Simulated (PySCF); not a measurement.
The numbers below are computed, except where a source is named.
## SiGeH5Se3

SiGeH5Se3 is a small molecule (built as: end group SiH2), neutral, doublet. The structure, one conformer, was relaxed in the gas phase by PBE0-D3(BJ)/def2-SVP. No frequency run checks that it is a minimum.

SMILES: [SiH2][Ge]([SeH])([SeH])[SeH]

```xyz
10

Se   -0.540    1.834   -1.513
Ge    0.287    0.131   -0.084
Se    2.187   -0.588   -1.285
Se    0.773    1.008    2.057
Si   -1.262   -1.639    0.242
H    -1.248    2.477   -0.394
H     2.280   -1.834   -0.507
H     1.708    2.001    1.506
H    -1.699   -2.220   -1.066
H    -2.445   -1.196    1.046
```
Atom numbers follow the order of the file, from 1.

EPR values by unrestricted B3LYP, IGLO-III on Si, def2-TZVP-core on Ge Se, pcH-1 on H (-core: s and p functions uncontracted, three tight s functions added).

Predict g and the largest hyperfine couplings. Where does the spin sit?

g = 1.9997, 2.0045, 2.0072. The spin sits on Si5 (91 %, bonded to 1 Ge + 2 H) by Mulliken populations.
| atom | isotope | isotropic (MHz) | dipolar, principal values (MHz) |
| --- | --- | --- | --- |
| Si5 | 29Si | -420.5 | -163.6, 81.7, 81.9 |
| Se1 | 77Se | 11.7 | -50.2, -44.3, 94.5 |
| H9 | 1H | 26.9 | -9.2, 1.2, 8.0 |
| H10 | 1H | 25.4 | -9.3, 1.2, 8.1 |
| Ge2 | 73Ge | -26.3 | -3.8, 0.9, 2.9 |
| Se4 | 77Se | -3.6 | -6.5, -2.5, 9.0 |

How do the isotropic couplings move with BHandHLYP?

Si5 -420.5 to -466.0 MHz, Se1 11.7 to 18.2 MHz, H9 26.9 to 28.4 MHz, H10 25.4 to 26.8 MHz.

Hyperfine couplings lack scalar relativity, which matters from Cu on.

Of two timed runs behind this (inputs of 10 atoms), the shorter took 24 min of wall time and the longer 26 min, on one thread of Arm Neoverse V2. The hosts were shared with other jobs.
